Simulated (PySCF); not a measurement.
## Ti(C5H4Me)(NH2)3: computed shieldings and shifts

Ti(C5H4Me)(NH2)3, C6H13N3Ti, point group C1.

Geometry:
```
atom   x (Å)   y (Å)   z (Å)
 Ti1  -0.122   0.385  -0.786
  C2   0.232  -0.711   1.302
  C3   0.723  -2.122   1.320
  C4   1.021   0.462   1.303
  C5   0.160   1.587   1.252
  C6  -1.172   1.114   1.248
  C7  -1.129  -0.296   1.259
  H8   0.141  -2.745   0.625
  H9   0.641  -2.560   2.328
 H10   1.779  -2.180   1.018
 H11   2.109   0.494   1.298
 H12   0.473   2.630   1.207
 H13  -2.070   1.726   1.180
 H14  -1.990  -0.964   1.225
 N15   1.580   0.328  -1.605
 H16   1.804   0.976  -2.354
 H17   2.427  -0.134  -1.286
 N18  -0.945   1.861  -1.626
 H19  -1.108   2.796  -1.266
 H20  -1.493   1.718  -2.471
 N21  -0.953  -1.122  -1.575
 H22  -0.495  -1.593  -2.350
 H23  -1.757  -1.660  -1.267
```

GIAO calculations in PySCF 2.14.0 with density-fitted response routines on the PBE0-D3(BJ)/def2-SVP structure: isolated species, non-relativistic, equivalent atoms averaged; basis pcSseg-1 (pcSseg-2 on Ti).

Q: Give the isotropic shieldings (ppm) with B3LYP, PBE, PBE0.

A: 
| atoms | environment | B3LYP | PBE | PBE0 |
| --- | --- | --- | --- | --- |
| Ti1 | Ti bonded to 5 C, 3 N | -238 | -291 | -177 |
| N15/N18/N21 | nitrogen bonded to Ti, 2 H | 60.3 | 66.0 | 68.6 |
| C2 | carbon bonded to 3 C, Ti | 51.4 | 55.3 | 58.3 |
| C4/C7 | carbon bonded to 2 C, Ti, H | 62.5 | 66.0 | 68.7 |
| C5/C6 | carbon bonded to 2 C, Ti, H | 65.0 | 68.6 | 71.0 |
| C3 | carbon bonded to C, 3 H | 160.3 | 160.5 | 165.8 |
| H12/H13 | hydrogen on a carbon bonded to 2 C, Ti | 25.52 | 25.34 | 25.30 |
| H16/H17/H19/H20/H22/H23 | hydrogen on a nitrogen bonded to Ti | 25.69 | 25.41 | 25.67 |
| H11/H14 | hydrogen on a carbon bonded to 2 C, Ti | 25.79 | 25.64 | 25.55 |
| H8/H9/H10 | hydrogen on a carbon bonded to C | 29.12 | 28.92 | 29.01 |
| HOMO–LUMO gap (eV) | – | 5.58 | 3.85 | 6.08 |

Q: And the chemical shifts, against references computed in the same way?

A: 
```
                  atoms  nucleus, reference  B3LYP    PBE   PBE0
                    Ti1         49Ti, TiCl4   -764   -696   -764
            N15/N18/N21            15N, NH3  203.2  199.1  197.1
                     C2            13C, TMS  127.8  124.7  126.1
                  C4/C7            13C, TMS  116.8  114.0  115.7
                  C5/C6            13C, TMS  114.2  111.5  113.4
                     C3            13C, TMS   18.9   19.5   18.6
                H12/H13             1H, TMS   5.86   5.86   5.97
H16/H17/H19/H20/H22/H23             1H, TMS   5.69   5.78   5.60
                H11/H14             1H, TMS   5.60   5.56   5.71
              H8/H9/H10             1H, TMS   2.26   2.28   2.26
```

Q: Which part of the shielding of Ti1 depends on the functional?

A: Diamagnetic: B3LYP 1609, PBE 1611, PBE0 1608 ppm; paramagnetic: B3LYP -1847, PBE -1902, PBE0 -1785 ppm. The diamagnetic part, set mainly by inner electrons, hardly moves; the paramagnetic part goes with low-lying magnetically allowed excitations and carries the spread.

Q: What couplings does PBE/pcJ-1 (pcSseg-1 on Ti) (without the spin–dipole term) give?

A: 1J(C5,H12) = 165.7, 1J(C4,H11) = 163.9, 1J(C3,H8) = 121.7, 1J(N15,H16) = -63.7, 2J(H8,H9) = -13.6, 2J(C5,H11) = 6.0, 2J(C4,H12) = 5.9, 2J(C5,H13) = 5.7, 2J(C2,H11) = 5.6, 2J(H16,H17) = -4.7, 2J(C2,H8) = -4.5, 3J(C5,H14) = 8.6, 3J(C2,H12) = 8.1, 3J(C4,H13) = 7.9 Hz (averaged over equivalent pairs; isotopes 13C, 1H, 15N).

The averaged H atoms aren't alike in the static structure (σ from 25 to 27 ppm); the average presumes fast exchange among these sites. Experimental scales use liquid or dissolved standards, which lie at an offset from isolated NH3 (liquid NH3: subtract about 20 ppm). Unscaled 15N shifts of sp2 nitrogen come out 20 to 40 ppm too high even then.

Wall times with 23 atoms in the input: B3LYP/pcSseg-1 Ti:pcSseg-2 NMR shielding, 28 s; PBE0/pcSseg-1 Ti:pcSseg-2 NMR shielding, 38 s; PBE/pcSseg-1 Ti:pcSseg-2 NMR shielding, 43 s; PBE/pcJ-1 Ti:pcSseg-1 indirect spin-spin coupling, 48 s. They ran on 2 threads of AMD EPYC 9R45. The times give a sense of scale, and aren't a controlled comparison. The hosts were shared with other jobs.
